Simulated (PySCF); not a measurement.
B2(mu-H)2(H)4 (B₂H₆), SMILES B.B (of the two monomers; the molecule is their bridged dimer), neutral, multiplicity 1. Geometry: PBE-D3(BJ)/def2-TZVP. The isomer is the one that the SMILES or the coordinates give; other isomers of the formula were not compared.

All values below come from PBE-D3(BJ)/def2-TZVP run with PySCF 2.14.0.

Harmonic wavenumbers (cm⁻¹): 304, 802, 827, 868, 879, 907, 937, 952, 1146, 1151, 1675, 1848, 2001, 2144, 2549, 2561, 2640, 2655. Rotational constants (GHz): 79.36, 18.57, 17.04; symmetry number 4.

### Question
Work out the zero-point energy and the ideal-gas rigid-rotor harmonic-oscillator thermochemistry at 298.15 K and 1 atm.

### Answer
ZPE = ½ Σ hcν = ½ × 26849 cm⁻¹ = 38.38 kcal/mol. H − E(el) = 41.30 kcal/mol. Entropy in cal/(mol K): translation 35.89, rotation 17.33, vibration 2.58, total 55.80. G − E(el) = 24.66 kcal/mol. Cp = 13.88 cal/(mol K).
